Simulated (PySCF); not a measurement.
Polarisability and C₆ of At+ (astatine, charge +1)

[Xe] 4f14 5d10 6s2 6p4, high-spin 3P determinant. All numbers are calculated (PySCF 2.14, a scalar-relativistic core potential, in aug-cc-pwCVQZ-PP with ECP60MDF). Coupled (time-dependent) response in atomic units; α is the mean over directions.

```json
{"method": "PW91", "mean α (bohr³)": "24.51", "α xx, yy, zz": "23.46, 26.62, 23.46", "C₆ (like pair)": "245.8", "S(−4)": "110.6"}
```

S(−4) is the Cauchy moment in α(ω) = α(0) + S(−4) ω² + …

Spin-orbit coupling is absent.

α(iu) at PW91:

| u (hartree) | α(iu) (bohr³) |
| --- | --- |
| 0 | 24.51 |
| 0.0500 | 24.24 |
| 0.100 | 23.47 |
| 0.200 | 20.91 |
| 0.300 | 17.88 |
| 0.500 | 12.68 |
| 0.750 | 8.569 |
| 1.00 | 6.201 |
| 1.50 | 3.803 |
| 2.00 | 2.649 |
| 3.00 | 1.542 |
| 5.00 | 0.7169 |

A single London oscillator, α(iu) = α/(1 + u²/ω²), gives C₆ = (3/4) ω α². Matching the computed C₆ needs ω = 4 × 245.8 / (3 × 24.51²) = 0.546 hartree.

For an ion, C₆ is the dispersion term alone; charge-induced terms of lower order in 1/R come first.

The components differ because the open shell of this determinant is not spherical; for a pure term their mean is the scalar polarisability.

Energies and moments cover only the electrons outside the core potential. Spin-orbit coupling is strong in this species (close to jj coupling), so the high-spin LS determinant is a model state, not a physical level.

The PySCF run behind this took 48 s of wall time on 2 threads of Arm Neoverse V1. The host was shared with other jobs. Work shared with other runs, such as the integrals, isn't counted.
